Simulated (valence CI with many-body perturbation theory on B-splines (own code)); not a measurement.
## Ra⁸²⁺: electric-dipole lines

Calculated by relativistic CI+MBPT: four valence electrons over a frozen Dirac-Fock core [He], radial functions for each j: 11 s, 11 p, 9 d, 7 f, 5 g, 2 h, 1 i, with the one-electron correlation potential Σ1 (screened to all orders), the two-electron term Σ2, the three-electron term Σ3, Breit, model QED; selected single and double excitations, second order for the rest (own B-spline code, finite nucleus).

No measured spectrum was set against this ion. As an estimate, large intervals hold to a few tenths of a per cent, small ones and those within an open d or f shell to about a per cent. Among the levels kept, up to 280 cm⁻¹ of a level comes from second order outside the variational space, and about a tenth of that is noise between levels of different J, which matters for small intervals.

Lines 101 to 150 of 252 in falling wavelength, among levels below 1524.1 Ry, chosen from the strongest by gf and those to the six lowest levels. Wavelengths and rates use the calculated energies. Electric multipoles are in the length gauge, E1 and E2 with the static RPA response of the core. Weak lines are less certain than strong ones. Lines between different terms over intervals too small for the method are left out, as are lines whose strength nearly cancels. The highest levels of a list are the least certain.

Levels are named by their leading jj configuration (3d3/2^4 stands for four electrons in 3d with j = 3/2), which in mixed levels can hold well under half, so a name can repeat and another be missing. Letters in brackets count levels of one name in rising energy.

```tsv
λ vac (nm)	Upper	Lower	A (s⁻¹)	S (a.u.)
0.3331	(2p1/2^2 2p3/2 3s) J=2	(2s 2p1/2^2 3s) J=1	5.31e+13	4.85e-03
0.3326	(2s 2p1/2^2 2p3/2) J=1	(2s^2 2p1/2^2) J=0	7.42e+13	4.04e-03
0.3325	(2s 2p1/2 2p3/2^2) J=1 [a]	(2s^2 2p1/2 2p3/2) J=2	1.18e+13	6.43e-04
0.3320	(2s 2p1/2 2p3/2^2) J=2 [b]	(2s^2 2p1/2 2p3/2) J=2	1.03e+14	9.32e-03
0.3314	(2s 2p1/2 2p3/2^2) J=1 [b]	(2s^2 2p1/2 2p3/2) J=2	5.84e+13	3.15e-03
0.3310	(2s 2p1/2 2p3/2^2) J=1 [a]	(2s^2 2p1/2 2p3/2) J=1	1.01e+14	5.44e-03
0.3309	(2p1/2^2 2p3/2^2) J=0	(2s 2p1/2^2 2p3/2) J=1	1.15e+14	2.06e-03
0.3304	(2s 2p1/2 2p3/2^2) J=2 [b]	(2s^2 2p1/2 2p3/2) J=1	8.23e+12	7.32e-04
0.3299	(2s 2p1/2 2p3/2^2) J=1 [b]	(2s^2 2p1/2 2p3/2) J=1	2.88e+12	1.53e-04
0.3289	(2s 2p3/2^3) J=1	(2s^2 2p3/2^2) J=2	9.85e+13	5.19e-03
0.3284	(2p1/2^2 2p3/2^2) J=2	(2s 2p1/2^2 2p3/2) J=2	5.61e+13	4.91e-03
0.3257	(2p1/2 2p3/2^3) J=2	(2s 2p1/2 2p3/2^2) J=3	2.82e+13	2.41e-03
0.3233	(2p1/2 2p3/2^3) J=1	(2s 2p1/2 2p3/2^2) J=2 [a]	3.48e+13	1.74e-03
0.1008	(2s^2 2p1/2 3p1/2) J=0	(2s 2p1/2^2 2p3/2) J=1	7.41e+12	3.75e-06
0.09927	(2s 2p1/2^2 3s) J=1	(2s 2p1/2^2 2p3/2) J=1	9.09e+13	1.32e-04
0.09917	(2s 2p1/2 2p3/2 3s) J=2 [b]	(2s 2p1/2 2p3/2^2) J=1 [b]	1.96e+14	4.73e-04
0.09887	(2s 2p1/2^2 3s) J=0	(2s 2p1/2^2 2p3/2) J=1	5.44e+14	2.60e-04
0.09881	(2p1/2^2 2p3/2 3s) J=2	(2p1/2^2 2p3/2^2) J=2	2.89e+14	6.88e-04
0.09871	(2p1/2^2 2p3/2 3s) J=1	(2p1/2^2 2p3/2^2) J=2	4.77e+14	6.79e-04
0.09854	(2s 2p1/2 2p3/2 3s) J=1 [b]	(2s 2p1/2 2p3/2^2) J=2 [b]	4.10e+14	5.81e-04
0.09844	(2s 2p1/2 2p3/2 3s) J=2 [c]	(2s 2p1/2 2p3/2^2) J=2 [b]	2.18e+14	5.13e-04
0.09842	(2s 2p1/2 2p3/2 3s) J=3	(2s 2p1/2 2p3/2^2) J=3	2.60e+14	8.56e-04
0.09839	(2s 2p1/2^2 3s) J=1	(2s 2p1/2^2 2p3/2) J=2	4.85e+14	6.84e-04
0.09838	(2s 2p1/2 2p3/2 3s) J=2 [a]	(2s 2p1/2 2p3/2^2) J=2 [a]	2.58e+14	6.07e-04
0.09827	(2s^2 2p1/2 3s) J=1	(2s^2 2p1/2 2p3/2) J=2	4.77e+14	6.70e-04
0.09817	(2s^2 2p1/2 3s) J=0	(2s^2 2p1/2 2p3/2) J=1	5.76e+14	2.69e-04
0.09815	(2s 2p1/2 2p3/2 3s) J=2 [b]	(2s 2p1/2 2p3/2^2) J=3	3.98e+14	9.29e-04
0.09814	(2s^2 2p1/2 3s) J=1	(2s^2 2p1/2 2p3/2) J=1	9.43e+13	1.32e-04
0.09810	(2s 2p1/2 2p3/2 3s) J=1 [a]	(2s 2p1/2 2p3/2^2) J=2 [a]	4.35e+14	6.09e-04
0.09804	(2s^2 2p3/2 3s) J=2	(2s^2 2p3/2^2) J=2	2.93e+14	6.81e-04
0.09795	(2s^2 2p3/2 3s) J=1	(2s^2 2p3/2^2) J=2	4.84e+14	6.74e-04
0.09435	(2s 2p1/2 2p3/2 3p1/2) J=2 [b]	(2s^2 2p3/2^2) J=2	1.01e+12	2.09e-06
0.09072	(2s 2p1/2^2 3d3/2) J=1	(2s 2p1/2^2 2p3/2) J=1	4.16e+14	4.60e-04
0.09068	(2s 2p1/2^2 3d3/2) J=2	(2s 2p1/2^2 2p3/2) J=1	2.80e+13	5.16e-05
0.09018	(2s 2p1/2 2p3/2 3d3/2) J=2 [c]	(2s 2p1/2 2p3/2^2) J=2 [b]	2.40e+14	4.34e-04
0.08998	(2s 2p1/2^2 3d3/2) J=1	(2s 2p1/2^2 2p3/2) J=2	9.03e+13	9.74e-05
0.08996	(2s 2p1/2 2p3/2 3d3/2) J=2 [a]	(2s 2p1/2 2p3/2^2) J=2 [a]	2.96e+14	5.33e-04
0.08995	(2s 2p1/2^2 3d3/2) J=2	(2s 2p1/2^2 2p3/2) J=2	5.30e+14	9.51e-04
0.08993	(2s^2 2p1/2 3d3/2) J=2	(2s^2 2p1/2 2p3/2) J=2	4.88e+14	8.76e-04
0.08992	(2s 2p1/2 2p3/2 3d3/2) J=1 [a]	(2s 2p1/2 2p3/2^2) J=2 [a]	4.08e+14	4.39e-04
0.08984	(2s 2p1/2 2p3/2 3d3/2) J=2 [b]	(2s 2p1/2 2p3/2^2) J=3	4.11e+14	7.36e-04
0.08982	(2s^2 2p1/2 3d3/2) J=2	(2s^2 2p1/2 2p3/2) J=1	5.44e+13	9.72e-05
0.08974	(2s^2 2p1/2 3d3/2) J=1	(2s^2 2p1/2 2p3/2) J=2	8.66e+13	9.27e-05
0.08963	(2s^2 2p1/2 3d3/2) J=1	(2s^2 2p1/2 2p3/2) J=1	4.58e+14	4.89e-04
0.08963	(2s^2 2p3/2 3d3/2) J=2	(2s^2 2p3/2^2) J=2	3.45e+14	6.13e-04
0.08957	(2s^2 2p3/2 3d3/2) J=3	(2s^2 2p3/2^2) J=2	1.14e+14	2.82e-04
0.08953	(2s^2 2p3/2 3d3/2) J=1	(2s^2 2p3/2^2) J=2	5.86e+14	6.22e-04
0.08900	(2s 2p1/2^2 3d5/2) J=2	(2s 2p1/2^2 2p3/2) J=1	2.80e+15	4.87e-03
0.08859	(2s 2p1/2 2p3/2 3p3/2) J=3 [a]	(2s^2 2p3/2^2) J=2	7.63e+12	1.83e-05
0.08842	(2s 2p1/2^2 3d5/2) J=3	(2s 2p1/2^2 2p3/2) J=2	3.13e+15	7.48e-03
```

The calculation behind this took 3.9 min on one thread of Arm Neoverse V1. The host was shared with other jobs, which can slow a run.
